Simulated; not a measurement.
`N[SiH2][SiH2]CO` and `CS[SiH2][SiH2]N` differ in one atom or group.

PBE0-D4/def2-TZVP geometries, multiplicity 1. Each molecule was computed in one conformer, which needn't be the lowest.

| property | `N[SiH2][SiH2]CO` |
| --- | --- |
| HOMO–LUMO gap (ωB97M-V/def2-TZVPP) / eV | 10.30 |
| HOMO energy (B3LYP/def2-TZVPP) / eV | -6.62 |
| HOMO energy (ωB97M-V/def2-TZVPP) / eV | -8.97 |
| HOMO–LUMO gap (PBE0/def2-TZVPP) / eV | 6.55 |
| LUMO energy (PBE0/def2-TZVPP) / eV | -0.27 |
| LUMO energy (B3LYP/def2-TZVPP) / eV | -0.49 |

(1) What does the change do to each property? (An estimate is asked.)

Answers

(1) The calculation gave: 
| property | `CS[SiH2][SiH2]N` | shift |
| --- | --- | --- |
| HOMO–LUMO gap (ωB97M-V/def2-TZVPP) / eV | 10.16 | -0.14 |
| HOMO energy (B3LYP/def2-TZVPP) / eV | -6.57 | 0.05 |
| HOMO energy (ωB97M-V/def2-TZVPP) / eV | -8.90 | 0.07 |
| HOMO–LUMO gap (PBE0/def2-TZVPP) / eV | 6.36 | -0.19 |
| LUMO energy (PBE0/def2-TZVPP) / eV | -0.43 | -0.16 |
| LUMO energy (B3LYP/def2-TZVPP) / eV | -0.60 | -0.11 |

B3LYP here is the variant with VWN-RPA as its local correlation; programs differ in this.

Positive LUMOs are unbound, so they and the gaps depend on the basis.

Wall-clock times of runs on species here: PBE0-D4/def2-TZVP relaxation (2 runs), 27 to 92 s each. They ran on 2 to 4 threads of AMD EPYC 7R13 or AMD EPYC 9R45, plus one NVIDIA H100 GPU for one of the runs. Shared hosts and GPUs; development build.
